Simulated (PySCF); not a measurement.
## Simulated absorption spectrum

Compound: C4H10OSi2.
Z-matrix (Å and degrees, GFN2-xTB geometry), rows numbered from 1:
```
Si
Si  1  2.2922
O   2  1.6342  1  100.54
C   3  1.3468  2  129.58  1   176.78
C   4  1.4929  3  132.10  2    43.55
C   4  1.4897  3  135.50  2   -44.88
C   4  1.4917  3  130.26  2  -131.63
H   1  1.4667  2  108.18  3  -169.15
H   1  1.4670  2  114.17  3    72.78
H   1  1.4671  2  115.08  3   -50.36
H   2  1.4733  1  117.14  3   118.22
H   2  1.4728  1  116.56  3  -118.05
H   5  1.0855  4  119.37  6  -108.59
H   5  1.0831  4  116.96  6   107.58
H   6  1.0672  4  135.40  5  -120.30
H   7  1.0855  4  119.20  6   108.66
H   7  1.0828  4  117.20  6  -107.57
```

Level of theory: TDDFT PBE0/def2-SVPD, vertical, gas phase, core orbitals frozen in the response in PySCF.

Computed states:

```
state  E (eV)       f
   S1    5.20  0.0005
   S2    5.87   0.028
   S3    6.28  0.0042
   S4    6.38  0.0022
   S5    6.50  0.0077
   S6    6.82   0.043
   S7    6.92   0.014
   S8    7.08   0.025
```

Each state is given a Gaussian of 0.4 eV full width at half maximum, with ε(max) = 2.175×10⁸ f / Δν̃ (Δν̃ the width in cm⁻¹). The width is an assumption, not a result. The curve ends short of the highest state used, and states not computed would add to its high-energy end.

Question: What does the envelope look like, and where are its maxima?

Answer: 
(λ (nm), ε (L mol⁻¹ cm⁻¹)): (191.4, 1218), (193.6, 989), (195.8, 839), (198.1, 742), (200.3, 749), (202.5, 899), (204.8, 1202), (207.0, 1545), (209.2, 1808), (211.5, 1879), (213.7, 1722), (215.9, 1402), (218.2, 1004), (220.4, 655), (222.6, 389), (224.9, 208), (227.1, 110), (229.3, 62), (231.6, 42), (233.8, 37), (236.0, 37), (238.2, 37), (240.5, 35), (242.7, 32), (244.9, 26), (247.2, 20), (249.4, 15), (251.6, 10), (253.9, 6), (256.1, 4), (258.3, 2), (260.6, 1), (262.8, 1), (265.0, 0), (267.3, 0), (269.5, 0)

Maxima: 237 nm (5.22 eV), ε about 37, made up of S1 (97%) (hardly more than a shoulder); 211 nm (5.88 eV), ε about 1900, made up of S2 (99%) (ε in L mol⁻¹ cm⁻¹; maxima over ε = 5, shares over 10%). At its high-energy end, 6.48 eV, the curve is still rising (ε about 1200, from S3, S4, S5 and S6).

Question: On this curve, what absorbance would a 10⁻³ mol/L sample give at 193 nm over a 1 cm path?

Answer: 193 nm is 6.424 eV, where ε is about 1000 L mol⁻¹ cm⁻¹, so A = ε c l ≈ 1 (Beer–Lambert, with the gas-phase spectrum and the assumed width).

Question: Coming from long wavelengths, where does ε first pass 100 L mol⁻¹ cm⁻¹?

Answer: At about 227 nm (5.45 eV), 0.25 eV above S1.

Question: What would ε be at 5.88 eV, the highest of these maxima, with half the width (0.2 eV)?

Answer: About 3710 L mol⁻¹ cm⁻¹ against 1880, a factor of about 1.97; a lone state at its own centre would give exactly 2.

Hardware: an Arm Neoverse V2 with one thread, no GPU, shared host. Cost: 48 s wall, 0.87 GiB resident at most.

One conformer stands for the species.
